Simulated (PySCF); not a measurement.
PySCF calculation with shieldings: GIAO PBE0/pcSseg-1 and coordinates at the GFN2-xTB level; relativity neglected, rapidly exchanging positions averaged, no solvent model, one computed conformer.

Chemical shifts δ = σref − σ; 1H (σ = 31.72 ppm), 13C (σ = 186.93 ppm) against TMS, all at this level. Shifts are as computed. Against solution values, carbons near 30 ppm lie about +3 ppm off and those near 130 ppm about +5 ppm; carbons on Cl a further +6 ppm. Of 1211 compounds with measured shifts, 218 miss one by over three times the rms of a fit or turn the order of signals round; such compounds aren't used in these exercises. Carbons bonded to Cl come out too deshielded. OH and NH positions are gas-phase values without hydrogen bonding to other molecules.

Question: Order these molecules by the shift of their most deshielded carbon-bound hydrogen, lowest δ first.
A. C/C=C\[Si@@H](NC)C(Cl)(Cl)Cl
B. C#CC#C[C@@H](C#N)N=C
C. C[Si@@H]([SiH3])O[SiH3]
D. CCn1ncpc1Cl

Answer: C (0.46 ppm, hydrogen on a methyl carbon bonded to Si), A (6.97 ppm, hydrogen on an alkene CH), B (8.11 ppm, hydrogen on a C=N carbon), D (8.71 ppm, hydrogen on an aromatic CH next to a ring nitrogen).

Question: How many 13C and 1H signals does each give (equivalence by symmetry and fast rotation, but not about amide C–N or C=N bonds)? `C#CC#C[C@@H](C#N)N=C`, `C[Si@@H]([SiH3])O[SiH3]`, `C/C=C\[Si@@H](NC)C(Cl)(Cl)Cl`, `CCn1ncpc1Cl`

Answer: C#CC#C[C@@H](C#N)N=C: 7 C, 4 H; C[Si@@H]([SiH3])O[SiH3]: 1 C, 4 H; C/C=C\[Si@@H](NC)C(Cl)(Cl)Cl: 5 C, 6 H; CCn1ncpc1Cl: 4 C, 3 H.

Run times: 4 timed runs behind this (PBE0/pcSseg-1 NMR shielding; inputs of 13 to 20 atoms) took 14 to 80 s of wall time each, on one thread of various Arm Neoverse processors (where recorded). Some hosts were shared with other jobs, which can slow a run.
